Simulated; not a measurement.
Mc, 115 electrons, occupied as [Rn] 5f14 6d10 7s2 7p3 (a chosen configuration; the ground configuration is not known). All-electron calculation, Dirac Kohn-Sham, LDA (Slater exchange, Perdew-Wang correlation), spin-unpolarised, spherical densities, finite nucleus; open shells fill j = l - 1/2 first; Fermi nuclear charge, rms radius 6.1 fm (estimated from 0.836 A^(1/3) + 0.57 fm). Program: a radial shooting solver on a logarithmic mesh with Libxc functionals.

Radial electron density D(r) = 4 pi r^2 rho(r):

| r (bohr) | D(r) (e/bohr) |
|---|---|
| 0.0007114 | 63.63 |
| 0.0009876 | 87.40 |
| 0.001371 | 116.3 |
| 0.001903 | 148.9 |
| 0.002642 | 181.3 |
| 0.003638 | 206.2 |
| 0.005051 | 217.0 |
| 0.007011 | 208.3 |
| 0.009733 | 187.6 |
| 0.01351 | 178.1 |
| 0.01861 | 198.4 |
| 0.02583 | 230.4 |
| 0.03586 | 224.1 |
| 0.04978 | 195.9 |
| 0.0691 | 221.6 |
| 0.09592 | 232.7 |
| 0.1321 | 175.2 |
| 0.1834 | 184.7 |
| 0.2546 | 155.2 |
| 0.3534 | 83.21 |
| 0.4906 | 80.31 |
| 0.681 | 53.51 |
| 0.9378 | 29.09 |
| 1.302 | 16.58 |
| 1.807 | 8.209 |
| 2.509 | 3.189 |
| 3.483 | 0.9591 |
| 4.835 | 0.2404 |
| 6.658 | 0.04765 |
| 9.242 | 0.005013 |
| 12.83 | 0.0002022 |

D(r) has 5 maxima, at r = 0.00513, 0.0294, 0.0858, 0.202, 0.464 bohr, and minima at 0.0129, 0.0514, 0.148, 0.395 bohr, inside which lie 2.30, 10.45, 30.38, 63.80 electrons.

The calculation behind this needed 0.27 s on one thread (processor not recorded).
